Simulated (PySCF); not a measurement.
Work out the structure from these simulated measurements.

Formula: C6H9NS.

* Dipole: 1.29 D [PBE0/pcSseg-1]
* 1H NMR: chemical shifts (computed TMS as zero) by class: 10.94 (1 H), 8.01 (1 H), 2.07 (1 H), 1.71 (6 H) ppm [GIAO PBE0/pcSseg-1]
* 13C NMR: chemical shifts (computed TMS as zero) by class: 173.7 (1 C), 56.7 (3 C), 43.6 (1 C), 41.4 (1 C) ppm [GIAO PBE0/pcSseg-1]
* NMR, other nuclei: isotropic shieldings of nuclei other than C and H, by class: -92 (1 N), 554 (1 S) ppm [GIAO PBE0/pcSseg-1]
* Rotational structure: rotational constants A, B, C: 5.412, 0.939, 0.920 GHz [GFN2-xTB]

The electronic properties come from PySCF, for the isolated species, density fitting. Levels stand in brackets. Geometry: GFN2-xTB, one conformer, isolated molecule. NMR values are class means; diastereotopic atoms form classes of their own.

**Question.** What is the compound? Reason from the data.

**Answer.** Numbering: `[H]/[N:2]=[CH:3]\[C@:4]12[CH2:5][C@:6]([SH:7])([CH2:8]1)[CH2:9]2`. Its formula, C6H9NS, gives 3 degrees of unsaturation: 2 rings and 1 π bond in the structure found. 6 carbons fall into 4 classes; from least to most shielded: imine carbon [C3] (173.7 ppm), four-membered-ring carbon [C5/C8/C9] (56.7 ppm, 3 C, up to 6.6 ppm apart in this geometry), sp3 carbon at a ring junction [C4] (43.6 ppm), ring sp3 carbon bound to sulfur [C6] (41.4 ppm). Hydrogen classes from least to most shielded: 1 H on an imine nitrogen, N2 (10.94 ppm), 1 H on an imine carbon, C3 (8.01 ppm), 1 H on a thiol sulfur, S7 (2.07 ppm), 6 H on 3 four-membered-ring carbons, C5/C8/C9 (1.71 ppm). The other shieldings belong to: -92 ppm, imine nitrogen [N2]; 554 ppm, thiol sulfur [S7]. By its constants the optimised geometry is a nearly prolate symmetric top. Structure: `[H]/N=C\[C@]12C[C@](S)(C1)C2`. Computed isomers that give other values at the same levels: `CC(C)c1ccsn1` (13C chemical shifts (computed TMS as zero) by class: 180.5 (1 C), 159.1 (1 C), 123.0 (1 C), 37.8 (1 C), 25.6 (2 C) ppm); `[H]/N=C\[C@H]1CCC(=S)C1` (13C chemical shifts (computed TMS as zero) by class: 284.8 (1 C), 177.9 (1 C), 58.1 (1 C), 56.4 (1 C), 53.5 (1 C), 34.9 (1 C) ppm); `CSc1cccn1C` (rotational constant A: 3.027 GHz; this holds for the one conformer computed). The assignments are read from this structure; whether some other isomer fits the data as well wasn't checked.

Conformer computed: `[H]/[N:2]=[CH:3]\[C@:4]12[CH2:5][C@:6]([SH:7])([CH2:8]1)[CH2:9]2`: N2–C3–C4–C5 123°, H–S7–C6–C5 180°.

Run times: 4 timed runs behind this (inputs of 17 atoms) needed 30 to 53 s of wall time each, on one thread of Arm Neoverse V1 (where recorded). Some hosts were shared, so the times are rough.
